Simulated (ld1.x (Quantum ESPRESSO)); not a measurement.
# Building the PAW potential for Mo (LDA (PZ), scalar-relativistic).

Input for ld1.x (Quantum ESPRESSO) 7.5:

```
&input
   title='Mo', zed=42., rel=1, dft='PZ', iswitch=3,
   config='[Kr] 4d5 5s0.5 5p0',
   nld=3, rlderiv=2.45, eminld=-7.0, emaxld=5.0, deld=0.02
 /
 &inputp
   pseudotype=3, lpaw=.true., tm=.true., lloc=-1, rcloc=1.45,
   nlcc=.false.,
   which_augfun='PSQ', rmatch_augfun_nc=.true.,
   file_pseudopw='Mo.UPF', file_wfcaegen='ae.wfc', file_wfcncgen='nc.wfc', file_beta='beta', file_chi='chi', file_wfcusgen='us.wfc'
 /
6
4S  1  0   2.00   0.00  1.45  1.65  0.0
5S  2  0   0.50   0.00  1.45  1.65  0.0
4P  2  1   6.00   0.00  1.95  2.25  0.0
5P  3  1   0.00   0.00  1.95  2.25  0.0
4D  3  2   5.00   0.00  1.45  1.80  0.0
4D  3  2   0.00   0.15  1.45  1.80  0.0
 &test
   configts(1)='4s2 4p6 4d5 5s0.5 5p0'
 /
```

Command:

```bash
ld1.x < Mo.in > Mo.out
```

Resulting log (shortened: banner, matrices, multipoles, cross overlaps and the repeated all-electron block are left out):

```
Program LD1 v.7.5
     --------------------------- All-electron run ----------------------------

     Mo
     scalar relativistic calculation

     atomic number is 42.00
     dft =PZ   lsd =0 sic =0 latt =0  beta=0.20 tr2=1.0E-14
     Exchange-correlation= PZ
                           (   1   1   0   0   0   0   0)
     mesh =1229 r(mesh) = 100.71859 a.u. xmin = -7.00 dx = 0.01250
     1 Ry =  13.60569312 eV, c = 137.03599908

     n l     nl                  e(Ry)          e(Ha)          e(eV)
     1 0     1S 1( 2.00)     -1455.1608      -727.5804    -19798.4708
     2 0     2S 1( 2.00)      -205.7735      -102.8868     -2799.6917
     2 1     2P 1( 6.00)      -184.1223       -92.0612     -2505.1120
     3 0     3S 1( 2.00)       -35.1810       -17.5905      -478.6618
     3 1     3P 1( 6.00)       -28.0863       -14.0431      -382.1330
     4 0     4S 1( 2.00)        -4.9750        -2.4875       -67.6889
     4 1     4P 1( 6.00)        -3.0774        -1.5387       -41.8700
     3 2     3D 1(10.00)       -16.5037        -8.2518      -224.5440
     4 2     4D 1( 5.00)        -0.5265        -0.2633        -7.1634
     5 0     5S 1( 0.50)        -0.5263        -0.2631        -7.1605
     5 1     5P 1( 0.00)        -0.2591        -0.1296        -3.5258

     final scf error:  5.1E-15 reached in  36 iterations

     Etot =   -8088.625224 Ry,   -4044.312612 Ha, -110051.352582 eV

     Ekin =    8337.645732 Ry,    4168.822866 Ha,  113439.449195 eV
     Encl =  -19492.384238 Ry,   -9746.192119 Ha, -265207.398176 eV
     Eh   =    3304.379986 Ry,    1652.189993 Ha,   44958.380046 eV
     Exc  =    -238.266703 Ry,    -119.133352 Ha,   -3241.783647 eV

     normalization and overlap integrals

     s(1S/1S) =  1.000000  <r> =   0.0352  <r2> =    0.0017  r(max) =   0.0229
     s(2S/2S) =  1.000000  <r> =   0.1539  <r2> =    0.0279  r(max) =   0.1303
     s(2P/2P) =  1.000000  <r> =   0.1340  <r2> =    0.0219  r(max) =   0.1041
     s(3S/3S) =  1.000000  <r> =   0.4297  <r2> =    0.2116  r(max) =   0.3819
     s(3P/3P) =  1.000000  <r> =   0.4312  <r2> =    0.2165  r(max) =   0.3771
     s(4S/4S) =  1.000000  <r> =   1.1065  <r2> =    1.3900  r(max) =   0.9874
     s(4P/4P) =  1.000000  <r> =   1.2374  <r2> =    1.7606  r(max) =   1.0643
     s(3D/3D) =  1.000000  <r> =   0.4156  <r2> =    0.2078  r(max) =   0.3206
     s(4D/4D) =  1.000000  <r> =   1.9476  <r2> =    4.7169  r(max) =   1.3838
     s(5S/5S) =  1.000000  <r> =   3.3667  <r2> =   12.9120  r(max) =   2.8572
     s(5P/5P) =  1.000000  <r> =   4.4646  <r2> =   22.9213  r(max) =   3.7148

     ------------------------ End of All-electron run ------------------------

     --------------------- Generating PAW atomic setup --------------------

      Generating local potential from pseudized AE potential:
      Matching radius rcloc =   1.4500

      Local pseudo, rcloc= 1.437 Estimated cut-off energy=    11.99 Ry

      Computing core charge for PAW:

       r > 0.72 : true rho core
       r < 0.72 : rho core = a sin(br)/r    a=  27.24  b=   3.75

      Integrated core pseudo-charge :   6.69
      Wfc-us  4S rcutus= 1.669  Estimated cut-off energy=    19.32 Ry
      Wfc-us  5S rcutus= 1.669  Estimated cut-off energy=    38.29 Ry
      Wfc-us  4P rcutus= 2.253  Estimated cut-off energy=    17.14 Ry
      Wfc-us  5P rcutus= 2.253  Estimated cut-off energy=    32.28 Ry
      Wfc-us  4D rcutus= 1.799  Estimated cut-off energy=    35.06 Ry
      Wfc-us  4D rcutus= 1.799  Estimated cut-off energy=    37.33 Ry

     Required augmentation: PSQ   radius:    2.250000

     Q pseudized with Bessel functions
     Expected ecutrho=     242.7157 due to l1=  2   l2=  2

     Estimated PAW energy = -354.381363 Ryd

     ------------------- End of pseudopotential generation -------------------

     Computing logarithmic derivative in   2.44391
     Computing logarithmic derivative in   2.44391
     Computing the partial wave expansion
     R is outside the sphere for l=    0 j= 0.00
     R is outside the sphere for l=    0 j= 0.00
     R is outside the sphere for l=    1 j= 0.00
     R is outside the sphere for l=    1 j= 0.00
     R is outside the sphere for l=    2 j= 0.00
     R is outside the sphere for l=    2 j= 0.00

     ---------------------- Testing the pseudopotential ----------------------

     Mo
     scalar relativistic calculation

     atomic number is 42.00   valence charge is 14.00
     dft = SLA  PZ   NOGX NOGC   lsd =0 sic =0 latt =0  beta=0.20 tr2=1.0E-14
     mesh =1229 r(mesh) = 100.71859 xmin = -7.00 dx = 0.01250

     n l     nl             e AE (Ry)        e PS (Ry)    De AE-PS (Ry)
     1 0     4S   1( 2.00)       -4.97504       -4.97502       -0.00003
     2 1     4P   1( 6.00)       -3.07739       -3.07737       -0.00002
     3 2     4D   1( 5.00)       -0.52650       -0.52649       -0.00002
     2 0     5S   1( 0.50)       -0.52629       -0.52629        0.00000
     3 1     5P   1( 0.00)       -0.25914       -0.25914        0.00000

     eps = 6.5E-15  iter =  9

     Etot =   -8088.625224 Ry,   -4044.312612 Ha, -110051.352582 eV
     Etotps =  -354.381356 Ry,    -177.190678 Ha,   -4821.603976 eV

     Ekin =     193.886498 Ry,      96.943249 Ha,    2637.960198 eV
     Encl =    -419.515592 Ry,    -209.757796 Ha,   -5707.800408 eV
     Ehrt =     109.514552 Ry,      54.757276 Ha,    1490.021393 eV
     Ecxc =    -238.266815 Ry,    -119.133407 Ha,   -3241.785160 eV

     ---------------------- End of pseudopotential test ----------------------
```

The ghost test of this file was not conclusive. Its overlap operator is not positive definite in a basis up to 400 Ry (lowest eigenvalue s -1.58, p -0.42), so the file is unfit for use: the generalised eigenproblem breaks down once the basis is large enough, and its test numbers describe a broken file.

Generation and configuration tests took about 2.6 s on one core of a shared server CPU.

Transferability test of the new file with ld1.x, input:

```
&input
   title='Mo', zed=42., rel=1, dft='PZ', iswitch=2,
   config='[Kr] 4d5 5s0.5 5p0'
 /
 &test
   file_pseudo='Mo.UPF', nconf=10,
   configts(1)='4s2 4p6 4d5 5s0.5 5p0',
   configts(2)='4s2 4p6 4d5 5s1 5p0',
   configts(3)='4s2 4p6 4d5 5s0 5p0',
   configts(4)='4s2 4p6 4d4 5s0 5p0',
   configts(5)='4s2 4p6 4d3 5s0 5p0',
   configts(6)='4s2 4p6 4d4 5s2 5p0',
   configts(7)='4s1 4p6 4d5 5s1 5p0',
   configts(8)='4s2 4p6 4d5 5s0 5p1',
   configts(9)='4s2 4p6 4d5 5s0.5 5p0', lsdts(9)=1,
   configts(10)='4s2 4p6 4d5 5s1 5p0', lsdts(10)=1
 /
```

```bash
ld1.x < Mo.test.in > Mo.test.out
```

Pseudopotential blocks of its output, shortened (energy terms left out; the distinct warnings before each block abridged to one line each):

```
     ---------------------- Testing the pseudopotential ----------------------

     n l     nl             e AE (Ry)        e PS (Ry)    De AE-PS (Ry)
     1 0     4S   1( 2.00)       -4.97504       -4.97502       -0.00003
     2 1     4P   1( 6.00)       -3.07739       -3.07737       -0.00002
     3 2     4D   1( 5.00)       -0.52650       -0.52649       -0.00002
     2 0     5S   1( 0.50)       -0.52629       -0.52629        0.00000
     3 1     5P   1( 0.00)       -0.25914       -0.25914        0.00000

     eps = 6.5E-15  iter =  9

     Etot =   -8088.625224 Ry,   -4044.312612 Ha, -110051.352582 eV
     Etotps =  -354.381356 Ry,    -177.190678 Ha,   -4821.603976 eV

     ---------------------- End of pseudopotential test ----------------------

          ---------------------- Testing the pseudopotential ----------------------

     n l     nl             e AE (Ry)        e PS (Ry)    De AE-PS (Ry)
     1 0     4S   1( 2.00)       -4.73503       -4.73389       -0.00115
     2 1     4P   1( 6.00)       -2.83621       -2.83538       -0.00083
     3 2     4D   1( 5.00)       -0.28925       -0.28917       -0.00008
     2 0     5S   1( 1.00)       -0.31821       -0.31826        0.00005
     3 1     5P   1( 0.00)       -0.08560       -0.08567        0.00007

     eps = 3.0E-15  iter = 15

     Etot =   -8088.835692 Ry,   -4044.417846 Ha, -110054.216145 eV
     Etotps =  -354.591883 Ry,    -177.295941 Ha,   -4824.468340 eV
     dEtot_ae =      -0.210468 Ry
     dEtot_ps =      -0.210527 Ry,   Delta E=       0.000059 Ry

     ---------------------- End of pseudopotential test ----------------------

          ---------------------- Testing the pseudopotential ----------------------

     n l     nl             e AE (Ry)        e PS (Ry)    De AE-PS (Ry)
     1 0     4S   1( 2.00)       -5.23795       -5.23901        0.00106
     2 1     4P   1( 6.00)       -3.34127       -3.34209        0.00082
     3 2     4D   1( 5.00)       -0.78364       -0.78379        0.00016
     2 0     5S   1( 0.00)       -0.74605       -0.74603       -0.00003
     3 1     5P   1( 0.00)       -0.44623       -0.44621       -0.00002

     eps = 6.3E-15  iter = 12

     Etot =   -8088.307543 Ry,   -4044.153771 Ha, -110047.030311 eV
     Etotps =  -354.063621 Ry,    -177.031811 Ha,   -4817.280975 eV
     dEtot_ae =       0.317681 Ry
     dEtot_ps =       0.317735 Ry,   Delta E=      -0.000054 Ry

     ---------------------- End of pseudopotential test ----------------------

          ---------------------- Testing the pseudopotential ----------------------

     n l     nl             e AE (Ry)        e PS (Ry)    De AE-PS (Ry)
     1 0     4S   1( 2.00)       -6.09087       -6.07851       -0.01236  !
     2 1     4P   1( 6.00)       -4.18173       -4.17232       -0.00941  !
     3 2     4D   1( 4.00)       -1.54772       -1.54365       -0.00407
     2 0     5S   1( 0.00)       -1.32339       -1.32274       -0.00065
     3 1     5P   1( 0.00)       -0.94261       -0.94354        0.00093

     eps = 8.7E-17  iter = 18

     Etot =   -8087.153415 Ry,   -4043.576708 Ha, -110031.327610 eV
     Etotps =  -352.910825 Ry,    -176.455413 Ha,   -4801.596391 eV
     dEtot_ae =       1.471808 Ry
     dEtot_ps =       1.470530 Ry,   Delta E=       0.001278 Ry

     ---------------------- End of pseudopotential test ----------------------

          ---------------------- Testing the pseudopotential ----------------------

     n l     nl             e AE (Ry)        e PS (Ry)    De AE-PS (Ry)
     1 0     4S   1( 2.00)       -7.08345       -7.03891       -0.04454  !
     2 1     4P   1( 6.00)       -5.15483       -5.12099       -0.03385  !
     3 2     4D   1( 3.00)       -2.43358       -2.41459       -0.01899  !
     2 0     5S   1( 0.00)       -1.97954       -1.97263       -0.00691  !
     3 1     5P   1( 0.00)       -1.52382       -1.52569        0.00186

     eps = 1.4E-15  iter = 19

     Etot =   -8085.171789 Ry,   -4042.585894 Ha, -110004.366206 eV
     Etotps =  -350.939626 Ry,    -175.469813 Ha,   -4774.776856 eV
     dEtot_ae =       3.453435 Ry
     dEtot_ps =       3.441730 Ry,   Delta E=       0.011705 Ry

     ---------------------- End of pseudopotential test ----------------------

          ---------------------- Testing the pseudopotential ----------------------

     n l     nl             e AE (Ry)        e PS (Ry)    De AE-PS (Ry)
     1 0     4S   1( 2.00)       -4.93285       -4.92755       -0.00530  !
     2 1     4P   1( 6.00)       -3.02422       -3.02233       -0.00189
     3 2     4D   1( 4.00)       -0.42621       -0.43055        0.00434
     2 0     5S   1( 2.00)       -0.37345       -0.37206       -0.00139
     3 1     5P   1( 0.00)       -0.11384       -0.11467        0.00083

     eps = 1.7E-15  iter = 31

     Etot =   -8088.825501 Ry,   -4044.412751 Ha, -110054.077496 eV
     Etotps =  -354.580915 Ry,    -177.290457 Ha,   -4824.319112 eV
     dEtot_ae =      -0.200278 Ry
     dEtot_ps =      -0.199559 Ry,   Delta E=      -0.000719 Ry

     ---------------------- End of pseudopotential test ----------------------

          Warning: n=2, l=1 expected 0 nodes, found 1
     ---------------------- Testing the pseudopotential ----------------------

     n l     nl             e AE (Ry)        e PS (Ry)    De AE-PS (Ry)
     1 0     4S   1( 1.00)       -5.63940       -5.59454       -0.04485  !
     2 1     4P   1( 6.00)       -3.70966       -3.67871       -0.03095  !
     3 2     4D   1( 5.00)       -1.03735       -1.02380       -0.01355  !
     2 0     5S   1( 1.00)       -0.84624       -0.84658        0.00033
     3 1     5P   1( 0.00)       -0.51586       -0.51421       -0.00165

     eps = 7.1E-15  iter = 30

     Etot =   -8083.668326 Ry,   -4041.834163 Ha, -109983.910547 eV
     Etotps =  -349.443697 Ry,    -174.721849 Ha,   -4754.423711 eV
     dEtot_ae =       4.956898 Ry
     dEtot_ps =       4.937658 Ry,   Delta E=       0.019240 Ry

     ---------------------- End of pseudopotential test ----------------------

          ---------------------- Testing the pseudopotential ----------------------

     n l     nl             e AE (Ry)        e PS (Ry)    De AE-PS (Ry)
     1 0     4S   1( 2.00)       -4.83430       -4.83496        0.00065
     2 1     4P   1( 6.00)       -2.93613       -2.93658        0.00045
     3 2     4D   1( 5.00)       -0.38214       -0.38203       -0.00011
     2 0     5S   1( 0.00)       -0.38510       -0.38516        0.00006
     3 1     5P   1( 1.00)       -0.13934       -0.13934        0.00001

     eps = 4.6E-15  iter = 16

     Etot =   -8088.597221 Ry,   -4044.298611 Ha, -110050.971589 eV
     Etotps =  -354.353358 Ry,    -177.176679 Ha,   -4821.223052 eV
     dEtot_ae =       0.028002 Ry
     dEtot_ps =       0.027997 Ry,   Delta E=       0.000005 Ry

     ---------------------- End of pseudopotential test ----------------------
```

The test run then stopped with an error in new_paw_hamiltonian: “negative rho”.
